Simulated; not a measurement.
Total energies of `C#Cc1ccc(C#Cc2ccc(C#Cc3ccccc3)cc2)cc1` from the program at PBE-D4/def2-TZVP, gas phase (1 Eh = 27.2114 eV = 2625.5 kJ/mol). The reference geometry is relaxed at r2SCAN-D4/def2-SVP.

Cartesian coordinates in Å:
```
C -10.308 -0.671 0.573
C -9.094 -0.592 0.507
C -7.674 -0.499 0.429
C -7.057 0.210 -0.624
C -5.672 0.301 -0.700
C -4.855 -0.315 0.274
C -3.437 -0.222 0.196
C -2.217 -0.143 0.126
C -0.798 -0.051 0.045
C -0.107 1.010 0.673
C 1.277 1.098 0.595
C 2.023 0.131 -0.115
C 3.442 0.223 -0.195
C 4.662 0.302 -0.261
C 6.082 0.394 -0.340
C 6.697 1.104 -1.395
C 8.087 1.191 -1.469
C 8.885 0.577 -0.498
C 8.286 -0.128 0.552
C 6.897 -0.221 0.635
C 1.332 -0.929 -0.743
C -0.052 -1.018 -0.665
C -5.474 -1.024 1.328
C -6.859 -1.114 1.404
H -11.379 -0.742 0.632
H -7.682 0.689 -1.381
H -5.201 0.851 -1.518
H -0.677 1.763 1.224
H 1.804 1.922 1.084
H 6.068 1.582 -2.151
H 8.551 1.743 -2.291
H 9.975 0.649 -0.558
H 8.907 -0.609 1.313
H 6.424 -0.770 1.453
H 1.901 -1.682 -1.294
H -0.579 -1.841 -1.154
H -4.849 -1.503 2.086
H -7.330 -1.665 2.222
```

| state | geometry | energy (Eh) |
| --- | --- | --- |
| charge 0 singlet | reference | -922.00379 |
| charge 1 doublet | reference | -921.73703 |
| charge -1 doublet | reference | -922.03550 |
| free C atom (triplet) | – | -37.79597 |
| free H atom (doublet) | – | -0.49962 |

Single mean-field runs in def2-TZVP are fitted with def2-universal-jkfit.

Task: Work out the vertical ionisation energy to the doublet.

Result: E(charge 1 doublet) − E(charge 0 singlet) = -921.73703 − (-922.00379) = 0.26676 Eh = 7.26 eV. For comparison, −ε of the highest occupied level is 5.59 eV at this level, 1.67 eV less.

Task: Work out the vertical electron affinity, to the doublet.

Result: E(charge 0 singlet) − E(charge -1 doublet) = -922.00379 − (-922.03550) = 0.03171 Eh = 0.86 eV. The basis lacks diffuse functions, which makes affinities too small.

Task: Give the fundamental gap IE − EA, the Mulliken electronegativity (IE + EA)/2 and the hardness (IE − EA)/2.

Result: From the values in Eh: IE − EA = 0.26676 − 0.03171 = 0.23505 Eh = 6.40 eV; (IE + EA)/2 = 4.06 eV; (IE − EA)/2 = 3.20 eV. The HOMO–LUMO gap of the same run is 3.17 eV, 3.23 eV smaller than the fundamental gap.

Task: What is the binding energy per atom against free atoms?

Result: Atoms: 24 × (-37.79597) + 14 × (-0.49962) = -914.09796 Eh. Binding: -914.09796 − (-922.00379) = 7.90583 Eh = 215.13 eV, or 5.66 eV for each of 38 atoms (no zero-point energy, no counterpoise term).

At PBE-D4/def2-TZVP the gap within one spin of the charge 1 doublet nearly closes, so an electron or hole may be smeared out by delocalisation error. At PBE-D4/def2-TZVP the gap within one spin of the charge -1 doublet nearly closes, so an electron or hole may be smeared out by delocalisation error. At PBE-D4/def2-TZVP the highest occupied level of the charge -1 doublet lies above zero (up to 0.66 eV). By energy differences its removal costs 0.86 eV (vertical, to the charge 0 singlet, at PBE-D4/def2-TZVP); self-interaction error and the lack of diffuse functions both raise the level.

Run times: 3 timed runs behind this (PBE-D4/def2-TZVP single point; inputs of 38 atoms) took 8 to 9 s of wall time each, on one NVIDIA H100 GPU, with 2 threads of AMD EPYC 7R13. Launch command: `dft run in.yaml --threads 2 --pin off --events-out ev --progress --plain --max-ram 32768MiB --backend cuda --devices 0, --max-vram 18GiB`. The hosts and some GPUs were shared with other jobs. The program was a development build.
